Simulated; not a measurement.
SiEtMe3 (C5H14Si). Charge 0, multiplicity 3. Geometry PBE-D4/def2-SVP, that of the neutral singlet; atoms count from 1.

```csv
atom,x (Å),y (Å),z (Å)
Si1,-0.303,0.342,0.201
C2,-0.158,-1.200,-0.908
C3,1.266,-1.752,-1.075
H4,-0.590,-0.944,-1.901
H5,-0.828,-1.983,-0.487
H6,1.296,-2.651,-1.726
H7,1.946,-0.999,-1.528
H8,1.710,-2.042,-0.099
C9,0.777,1.735,-0.500
H10,1.851,1.453,-0.505
H11,0.676,2.660,0.104
H12,0.487,1.980,-1.544
C13,0.276,-0.078,1.958
H14,0.193,0.804,2.627
H15,1.336,-0.407,1.967
H16,-0.336,-0.893,2.396
C17,-2.113,0.904,0.247
H18,-2.771,0.106,0.649
H19,-2.478,1.165,-0.768
H20,-2.238,1.800,0.891
```

At PBE0-D4/def2-TZVP a singlet of charge 0 lies 7.41 eV below the triplet at the same geometry.

Question: Estimate the Mulliken populations from the PBE0/def2-TZVP orbitals of the program.

Answer: 
```
atom  charge (e)  spin (α − β)
 Si1        0.15          0.39
  C2        0.46         -0.10
  C3       -0.02         -0.32
  H4       -0.22          0.46
  H5       -0.22          0.46
  H6        0.01          0.28
  H7        0.01          0.17
  H8        0.00          0.18
  C9       -0.20         -0.19
 H10        0.06          0.09
 H11        0.05          0.15
 H12        0.03          0.14
 C13       -0.21         -0.18
 H14        0.05          0.14
 H15        0.06          0.09
 H16        0.03          0.13
 C17       -0.32         -0.11
 H18        0.09          0.07
 H19        0.09          0.07
 H20        0.11          0.07
```
Mulliken values depend strongly on the basis.

Question: Where does the spin sit?

Answer: Summed by element: Si 0.39, C -0.89, H 2.50, of 2 unpaired in all. Largest on single atoms: H4 0.46, H5 0.46, Si1 0.39.

Question: And the Mayer bond orders between heavy atoms (over 0.3)?

Answer: Si1–C9 0.86 (1.90 Å); Si1–C13 0.87 (1.90 Å); Si1–C17 0.96 (1.90 Å); C2–C3 1.49 (1.54 Å).
